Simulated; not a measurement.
Exchange energies: the exact (Fock) value of the Kohn-Sham orbitals and density-functional approximations, as 100 (|E| - |E exact|)/|E exact|, negative where the magnitude is too small. Species: N4+ [He] 2s1; Lu+ [Xe] 4f14 6s2; Cn [Rn] 5f14 6d10 7s2; Ir67+ [Ne]. Method: non-relativistic Kohn-Sham, PBE, spin-polarised, spherical densities, point nucleus; computed with a radial shooting solver on a logarithmic mesh with Libxc functionals. Every spin shell is full or empty, so the densities are truly spherical. Functionals are evaluated on that one density, not self-consistently.

functional            N4+       Lu+        Cn     Ir67+
exact (hartree)  -4.66478  -282.260  -595.266  -129.397
LDA                -13.29     -3.81     -3.28     -8.08
PW86                +0.42     -0.10     -0.52     -0.24
OPTX                -0.16     +1.97     +2.25     +0.03
WC                  -3.32     -0.43     -0.56     -1.97
APBE                +0.26     +0.51     +0.15     -0.02
TPSS                +0.36     -0.17     -0.52     -0.23
SCAN                -0.13     +0.25     -0.06     +0.24
MVS                 -0.27     +0.21     0.00     -0.32

Time and hardware: 4 timed runs behind this took 0.07 to 0.35 s of wall time each, on one thread (processor not recorded).
